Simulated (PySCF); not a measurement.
trans-dichloroethylene cation (C₂H₂Cl₂), SMILES Cl/C=C/Cl (connectivity only; charge and spin as stated), charge +1, multiplicity 2.

Geometry optimised at r2SCAN-D4/def2-SVP. The spin state was assumed, not searched.

These are PBE/def2-TZVPD run with PySCF values and carry that method's errors.

Isolated molecule, no solvent.

Computed frontier levels, dipole moment and polarisability:
* **α spin, highest occupied and lowest empty level**: -12.85 and -8.87 eV
* **β spin, highest occupied and lowest empty level**: -13.86 and -12.04 eV
* **dipole moment about the centre of nuclear charge**: 0.00 D
* **mean static polarisability**: 55.1 bohr³ (8.16 Å³)
* **polarisability, principal values**: 31.4, 39.8, 94.1 bohr³
* **⟨S²⟩**: 0.751 (pure state 0.75)
